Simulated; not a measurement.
The numbers below are computed, except where a source is named.
All-electron atom: Pd3+ in [Kr] 4d7.

Code: a radial shooting solver on a logarithmic mesh with Libxc functionals. Model: Dirac Kohn-Sham, BLYP, spin-unpolarised, spherical densities, point nucleus; open shells fill j = l - 1/2 first.

Energy parts (eV):
| part | energy |
|---|---|
| total | -137286.371 |
| kinetic | 143412.638 |
| electron-nucleus | -331025.552 |
| Hartree | 54230.274 |
| exchange-correlation | -3903.732 |

Orbitals (lengths in bohr, moments of r in powers of bohr; <r^-3> diverges for s and p1/2; r(max) is where P^2 peaks; r(90%) holds 90 % of the orbital's charge):
orbital,occ.,eigenvalue (eV),<r^-3>,r(90%),r(max),<r^2>,small-component weight
1s1/2,2,-24198.31,-,0.0571,0.02065,0.001371,2.83e-02
2s1/2,2,-3567.798,-,0.214,0.1169,0.02250,5.91e-03
2p1/2,2,-3312.653,-,0.192,0.09049,0.01685,5.92e-03
2p3/2,4,-3153.171,3253,0.198,0.09466,0.01818,5.69e-03
3s1/2,2,-676.9707,-,0.559,0.3420,0.1646,1.65e-03
3p1/2,2,-576.3003,-,0.560,0.3284,0.1603,1.59e-03
3p3/2,4,-548.4996,576.2,0.575,0.3382,0.1696,1.53e-03
3d3/2,4,-370.1882,87.79,0.564,0.2805,0.1510,1.42e-03
3d5/2,6,-364.6429,82.86,0.569,0.2833,0.1538,1.40e-03
4s1/2,2,-125.7858,-,1.36,0.8489,0.9947,4.17e-04
4p1/2,2,-94.3378,-,1.48,0.8884,1.152,3.63e-04
4p3/2,4,-89.7206,95.77,1.52,0.9127,1.220,3.46e-04
4d3/2,4,-41.7912,9.343,2.02,1.052,2.007,2.22e-04
4d5/2,3,-41.2159,8.747,2.05,1.062,2.048,2.18e-04
5s1/2,0,-30.8354,-,3.45,2.166,6.461,7.57e-05
5p1/2,0,-23.9090,-,3.96,2.478,8.498,5.89e-05
5p3/2,0,-23.3283,12.17,4.04,2.541,8.876,5.70e-05

The highest occupied level is 4d5/2 at -41.216 eV. Summed over all electrons, <r^2> = 26.35 bohr^2, which gives a Langevin (diamagnetic) susceptibility term of -20.9 x 10^-6 cm^3/mol. For comparison, the ionisation energy in NIST's Atomic Spectra Database is 46 eV (theoretical). In exact Kohn-Sham theory the highest level is minus the ionisation energy, but local and semilocal functionals leave it too shallow, through self-interaction and a potential that decays too fast; potentials with the right tail come closer. The density falls to 0.001 e/bohr^3 at r = 3.14 bohr.

Beside tabulated values, note that spin-unpolarised runs miss the spin-polarisation part of the exchange energy of open shells.

Cost: the run behind this took 0.18 s of wall time on one thread (processor not recorded).
